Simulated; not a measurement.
Species: Er4+. Configuration: [Xe] 4f(5/2: 6, 7/2: 3) 6p(1/2: 1, 3/2: 0) (not the ground configuration). Method: Dirac Kohn-Sham, BLYP, spin-unpolarised, spherical densities, finite nucleus; Fermi nuclear charge, rms radius 5.2516 fm; computed with a radial shooting solver on a logarithmic mesh with Libxc functionals.

X-ray form factor f0, the Fourier transform of the density (f0(0) = 64):

sin(theta)/lambda (1/angstrom),f0 (electrons)
0.05,63.321
0.1,61.476
0.15,58.881
0.2,55.910
0.25,52.789
0.3,49.651
0.4,43.699
0.5,38.552
0.6,34.260
0.8,27.574
1,22.715
1.25,18.669
1.5,16.125
2,12.630

Time and hardware: the calculation behind this took 0.17 s of wall time on one thread (processor not recorded).
